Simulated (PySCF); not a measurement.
CH4O2Zn2

CH4O2Zn2 is a small molecule, neutral, singlet. The structure, one conformer, was relaxed in the gas phase by PBE0-D3(BJ)/def2-SVP. No frequency run checks that it is a minimum.

SMILES: [CH3][Zn][O][Zn][OH]

```tsv
atom	x (Å)	y (Å)	z (Å)
O1	4.022	0.996	-0.309
Zn2	2.330	0.695	-0.738
O3	0.695	0.460	-1.314
Zn4	-0.754	-0.066	-0.459
C5	-2.374	-0.630	0.421
H6	4.248	0.762	0.596
H7	-3.247	-0.466	-0.230
H8	-2.539	-0.072	1.355
H9	-2.338	-1.703	0.670
```

Shieldings: GIAO PBE0/pcSseg-2. Shifts are against computed references at the same level: C TMS (σ 184.1 ppm), H TMS (σ 31.24 ppm). Core levels by delta-SCF with SCAN, pcX-2 on the ionised atom and pcseg-1 elsewhere, spin-free X2C; from the vacuum level, for chosen atoms.

Problem. Give the NMR and core-level values of the distinct atoms.

Solution. 
| atoms | bonded to | σ (ppm) | δ (ppm) | core level (eV) |
| --- | --- | --- | --- | --- |
| O1 | 1 Zn + 1 H | 353.8 | - | 1s 537.30 |
| Zn2 | 2 O | 1561.2 | - | - |
| O3 | 2 Zn | 316.7 | - | 1s 535.93 |
| Zn4 | 1 C + 1 O | 1576.0 | - | - |
| C5 | 1 Zn + 3 H | 203.7 | -19.5 | 1s 290.00 |
| H6 | 1 O | 31.52 | -0.28 | - |
| H7 H8 H9 | 1 C | 31.62 | -0.38 | - |

Values are those of this one static structure, with the three H of a rotating XH3 group averaged; atoms that internal rotation interchanges would show their mean in an NMR spectrum.

Problem. Which of O1, O3 holds its core electrons tightest, and by how much against the loosest?

Solution. O1 (bonded to 1 Zn + 1 H), by 1.37 eV over O3 (bonded to 2 Zn).

Problem. By CAM-B3LYP/def2-SVPD (TDDFT singlets, Tamm-Dancoff triplets, ionisation by delta-SCF), where does absorption start, and what does vertical ionisation take?

Solution. The lowest singlet lies at 5.22 eV (f 0.004), the strongest of the first 6 at 6.69 eV (f 0.347), the lowest triplet at 4.87 eV; vertical ionisation takes 9.99 eV.

The 3 runs behind this took 3.9 min in all, one thread each of Arm Neoverse V2 on a shared host, launched as `OMP_NUM_THREADS=1 python cluster_run.py task.json out`.
